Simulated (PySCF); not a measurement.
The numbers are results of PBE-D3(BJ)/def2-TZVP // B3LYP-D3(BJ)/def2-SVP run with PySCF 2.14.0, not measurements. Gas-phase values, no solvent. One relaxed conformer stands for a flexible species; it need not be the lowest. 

Reference species: [Al(F)3(NH3)] (neutral, multiplicity 1).

```yaml
S1 oscillator strength: 0.000
HOMO: -8.26 eV
```

Changed species: [Al(F)3(CH3OH)] (adduct with CH3OH; the reference has adduct with NH3).

Q: What does the change do to the S1 oscillator strength and HOMO?

A: the S1 oscillator strength is nearly the same; the HOMO falls by 0.14 eV, to -8.40 eV.
